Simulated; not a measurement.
Species: Es3+. Configuration: [Rn] 5f10 (the NIST ground configuration).

Calculated with a radial shooting solver on a logarithmic mesh with Libxc functionals: non-relativistic Kohn-Sham, LDA (Slater exchange, Perdew-Wang correlation), spin-unpolarised, spherical densities, point nucleus; relativity is left out, which matters for an element this heavy.

Energy parts (hartree):
| part | energy |
|---|---|
| total | -30536.9390 |
| kinetic | 30529.1557 |
| electron-nucleus | -72376.7232 |
| Hartree | 11790.1007 |
| exchange-correlation | -479.4721 |

Orbitals (lengths in bohr, moments of r in powers of bohr; <r^-3> diverges for s and p1/2; r(max) is where P^2 peaks):
| orbital | occ. | eigenvalue (hartree) | <r^-3> | <r^2> | r(max) | <r> |
|---|---|---|---|---|---|---|
| 1s | 2 | -4297.844 | - | 0.0003115 | 0.01014 | 0.01527 |
| 2s | 2 | -757.4764 | - | 0.004756 | 0.05477 | 0.06374 |
| 2p | 6 | -734.9138 | 35370 | 0.003484 | 0.04233 | 0.05369 |
| 3s | 2 | -196.1779 | - | 0.02834 | 0.1474 | 0.1578 |
| 3p | 6 | -184.9200 | 8136 | 0.02575 | 0.1378 | 0.1493 |
| 3d | 10 | -163.8157 | 1493 | 0.01933 | 0.1070 | 0.1290 |
| 4s | 2 | -52.00712 | - | 0.1242 | 0.3184 | 0.3325 |
| 4p | 6 | -46.66947 | 2178 | 0.1236 | 0.3143 | 0.3306 |
| 4d | 10 | -36.65916 | 371.1 | 0.1203 | 0.3007 | 0.3240 |
| 4f | 14 | -22.66555 | 99.65 | 0.1082 | 0.2510 | 0.3056 |
| 5s | 2 | -12.11806 | - | 0.5035 | 0.6410 | 0.6716 |
| 5p | 6 | -9.94817 | 557.6 | 0.5422 | 0.6565 | 0.6954 |
| 5d | 10 | -6.09364 | 80.91 | 0.6531 | 0.6940 | 0.7589 |
| 5f | 10 | -1.55097 | 12.59 | 1.229 | 0.8081 | 1.015 |
| 6s | 2 | -2.41030 | - | 2.512 | 1.368 | 1.501 |
| 6p | 6 | -1.79662 | 86.79 | 3.125 | 1.491 | 1.670 |

The highest occupied level is 5f at -42.204 eV. The electron density at the nucleus is 7.012e+05 e/bohr^3.

Cost: the calculation behind this took 0.18 s of wall time on one thread (processor not recorded).
